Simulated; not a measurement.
Results of a calculation; reference values are marked as such.
Problem. Ionisation of No3+, [Rn] 5f13, to No4+, [Rn] 5f12, under several functionals. Scalar-relativistic Kohn-Sham, spin-polarised, spherical densities, point nucleus; open shells are filled with parallel spins first (spin-orbit coupling, left out, can overturn this in heavy ions); a radial shooting solver on a logarithmic mesh with Libxc functionals. The NIST Atomic Spectra Database gives 41.5 eV (semi-empirical). Rank these functionals by the error of their Delta-SCF ionisation energy: LDA (Slater exchange, VWN5 correlation); exchange-only B88; PW91; revPBE; Wu-Cohen GGA; PBEsol; BLYP.

Solution. From best to worst: exchange-only B88 43.276 eV (+1.776); BLYP 44.541 eV (+3.041); revPBE 44.705 eV (+3.205); Wu-Cohen GGA 44.806 eV (+3.306); PBEsol 44.810 eV (+3.310); PW91 44.854 eV (+3.354); LDA (Slater exchange, VWN5 correlation) 45.077 eV (+3.577). Open shells are spherical and high-spin; term and fine-structure splittings are not resolved. Spin-orbit splitting is averaged out at the scalar-relativistic level.

Cost: 14 timed runs behind this needed 0.49 to 0.54 s of wall time each (median 0.51 s), on one thread (processor not recorded).
